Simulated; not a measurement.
Cu+, configuration [Ar] 3d10. Calculated with a radial shooting solver on a logarithmic mesh with Libxc functionals: non-relativistic Kohn-Sham, PBEsol, spin-polarised, spherical densities, point nucleus.

Normalised radial functions P(r) = r R(r), r in bohr:

```
   r/bohr * 2p, o 3d (the largest magnitude, 2.13, reaches the edge; | marks zero, & curves that meet)
 0.001982 &
 0.002981 &
 0.004483 &
 0.006688 o*
  0.01006 o *
  0.01512 o  *
  0.02274 o      *
   0.0342 o            *
  0.05102 |o                     *
  0.07673 |o                                   *
   0.1154 |   o                                              *
   0.1735 |       o                                              *
   0.2609 |              o                           *
   0.3893 |                     &
   0.5854 |     *                  o
   0.8803 |*                     o
    1.324 *               o
    1.991 *        o
    2.994 *   o
    4.466 *o
    6.716 &
```

2p: eigenvalue -919.34 eV, 0 radial nodes, <r> = 0.208 bohr, 90 % of the charge inside 0.340 bohr. 3d: eigenvalue -13.734 eV, 0 radial nodes, <r> = 1.01 bohr, 90 % of the charge inside 1.81 bohr.

Timing: the run behind this took 0.23 s on one thread (processor not recorded).
